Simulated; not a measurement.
Input file:

```yaml
crystal:
  periodic: [false, false, false]
  atoms:
    - { symbol: Hf, position_ang: [0.000354, 0.0, -0.682275] }
    - { symbol: F, position_ang: [0.001225, 0.0, 2.496965] }
    - { symbol: Cl, position_ang: [2.347786, 0.0, -0.74628] }
    - { symbol: Cl, position_ang: [-1.172917, 2.03315, -0.746405] }
    - { symbol: Cl, position_ang: [-1.172917, -2.03315, -0.746405] }
    - { symbol: F, position_ang: [-0.000931, 0.0, 3.806801] }
magnetization:
  spin_polarized: true
  initial_magnetization: 1
basis:
  gaussian: { orbitals: def2-SVP }
hamiltonian:
  xc: b3lyp
relax:
  f_tol: 0.03
  max_steps: 50
```

Launched with:

```bash
$ dft run input.yaml --threads 4 --pin off --max-ram 5120MiB --backend cpu --events-out ev --progress --plain --runs-dir out
```

Hardware: 4 threads of Arm Neoverse V1 (shared host).

Question: Roughly how long does this run take, and how much memory?

Answer: 73 s, with a peak of 0.48 GiB, for 10 ionic steps.
